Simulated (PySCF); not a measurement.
Intended: C$_{4}$H$_{5}$ (SMILES [CH]=C1CC1), doublet, at a GFN2-xTB geometry, PBE/6-31G (PySCF).

Here is a job for PySCF.
```python
from pyscf import gto, scf, dft

mol = gto.M(
    atom='''
C    -0.004161    0.006410    0.418625
C    -0.002093   -0.803829   -0.823336
C     0.018426    0.691366   -0.931558
C    -0.016515    0.039816    1.679741
H    -0.913340   -1.326673   -1.078227
H     0.900249   -1.350230   -1.059838
H     0.937302    1.183945   -1.212994
H    -0.881453    1.207569   -1.231435
H    -0.016700    0.682813    2.521659
''',
    basis='6-31g',
    charge=0,
    spin=1,
    verbose=3,
)

mf = dft.UKS(mol)
mf.xc = ',pbe'
mf.kernel()
```

Output, abridged:

```
converged SCF energy = -133.103325757429  <S^2> = 0.7500997  2S+1 = 2.0000997
```

Diagnose this run.

A comma was put ahead of the name, which keeps the correlation part alone. The run ends without an error, but with the wrong result: -133.10333 Eh against -155.02869 Eh for the correct input (21.93 Eh). Signs: functional in use ,pbe in place of pbe; <S^2> 0.75 in place of 0.76. Mend: 'pbe'.
```diff
 mf = dft.UKS(mol)
-mf.xc = ',pbe'
+mf.xc = 'pbe'
 mf.kernel()
```
